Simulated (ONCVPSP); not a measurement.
**neptunium: excitation energies, all-electron against ONCV**

ONCVPSP 4.0.1 input, shortened (lines: element, Z, core and valence counts, functional; n l f; lmax; l rc ep ncon nbas qcut; lloc lpopt rc5 dvloc0; l nproj debl; icmod fcfact rcfact), BLYP, scalar-relativistic:

```
  Np 93.00   13    5  -106131      upf
    1    0    2.00
    2    0    2.00
    2    1    6.00
    3    0    2.00
    3    1    6.00
    3    2   10.00
    4    0    2.00
    4    1    6.00
    4    2   10.00
    4    3   14.00
    5    0    2.00
    5    1    6.00
    5    2   10.00
    5    3    4.00
    6    0    2.00
    6    1    6.00
    6    2    1.00
    7    0    2.00
    3
    0    2.15    0.00    3    7    6.20
    1    2.85    0.00    4    8    5.40
    2    4.00    0.00    4    9    3.40
    3    1.60    0.00    3    8   10.60
    4    5    1.60    0.00
    0    2    0.70
    1    2    1.40
    2    2    3.20
    3    2    1.90
    3    3.75    1.60
```

Energies are relative to the spin-unpolarised reference configuration 5f4 6s2 6p6 6d1 7s2; without spin polarisation the order of configurations can differ from experiment. Not all tests gave a result: 1 of 4 tests not solved or not reliable.

```csv
valence configuration,charge,ΔE all-electron (eV),error AE − PS (meV)
5f4 6s2 6p6 6d1 7s1,+1,6.742,-7.5
5f4 6s2 6p6 6d1 7s0,+2,19.064,-30
5f5 6s2 6p6 6d1 7s0,+1,7.458,-39
```

Note: ghosts flagged at negative energy: d at -4523.7 eV; GHOST(+) flagged for s at 18.2 eV, p at 82.9 eV. A true bound ghost makes a file unfit for plane-wave use.

The ONCVPSP run behind this took 8.8 s of wall time on one thread (processor not recorded).
